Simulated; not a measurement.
Values are calculated unless marked as measured or tabulated.
All-electron atom: neutral thorium in [Rn] 6d1 7s2 7p1 (not the ground configuration).

Level of theory: scalar-relativistic Kohn-Sham, r2SCAN, spin-polarised, spherical densities, finite nucleus; open shells are filled with parallel spins first (spin-orbit coupling, left out, can overturn this in heavy ions); meta-GGA in the generalised Kohn-Sham scheme; Fermi nuclear charge, rms radius 5.7848 fm (a radial shooting solver on a logarithmic mesh with Libxc functionals).

Energy parts (eV):
part                       energy
total                  -719374.82
kinetic                 837662.72
electron-nucleus      -1813094.59
Hartree                 268401.94
exchange-correlation    -12344.90

Orbitals (lengths in bohr, moments of r in powers of bohr; r(90%) holds 90 % of the orbital's charge):
orbital  occ.  eigenvalue (eV)       <r^4>  r(90%)
1s up       1        -110039.3   2.204e-07  0.0261
1s down     1        -110039.3   2.204e-07  0.0261
2s up       1        -20443.81  0.00003049  0.0924
2s down     1        -20443.79  0.00003049  0.0924
2p up       3        -17116.74  0.00002718  0.0897
2p down     3        -17116.72  0.00002718  0.0897
3s up       1        -5140.497    0.001075   0.224
3s down     1        -5140.492    0.001075   0.224
3p up       3        -4207.960    0.001264   0.234
3p down     3        -4207.952    0.001264   0.234
3d up       5        -3367.144   0.0009766   0.220
3d down     5        -3367.127   0.0009766   0.220
4s up       1        -1303.031     0.02202   0.474
4s down     1        -1303.012     0.02202   0.474
4p up       3        -996.9510     0.03026   0.514
4p down     3        -996.9355     0.03026   0.514
4d up       5        -677.1400     0.03857   0.548
4d down     5        -677.1198     0.03857   0.548
4f up       7        -335.3156     0.04698   0.576
4f down     7        -335.2913     0.04697   0.576
5s up       1        -290.1546      0.4188   0.987
5s down     1        -290.0770      0.4190   0.987
5p up       3        -197.0245      0.6858    1.12
5p down     3        -196.9586      0.6864    1.12
5d up       5         -95.3111       1.465    1.35
5d down     5         -95.2545       1.463    1.35
6s up       1         -49.5816       10.07    2.19
6s down     1         -49.3728       9.920    2.18
6p up       3         -26.6557       22.92    2.68
6p down     3         -26.1834       22.39    2.67
6d up       1          -5.0227       193.5    4.59
6d down     0          -4.1377       183.4    4.54
7s up       1          -6.0665       472.2    5.76
7s down     1          -5.2017       458.4    5.70
7p up       1          -2.3383        1531    7.71
7p down     0          -1.3216        1249    7.31

The highest occupied level is 7p up at -2.338 eV. The configuration is held as typed, so some empty levels lie below it. The spin density at the nucleus is -11.76 e/bohr^3 (1s -0.14, 2s -0.47, 3s 0.16, 4s 0.83, 5s 0.18, 6s -11.81, 7s -0.51). Spin moment in Bohr magnetons: 2. The density falls to 0.001 e/bohr^3 at r = 5.78 bohr. The electron density at the nucleus is 5.726e+06 e/bohr^3 (large components only).

The run behind this took 0.29 s (wall time) on one thread (processor not recorded).
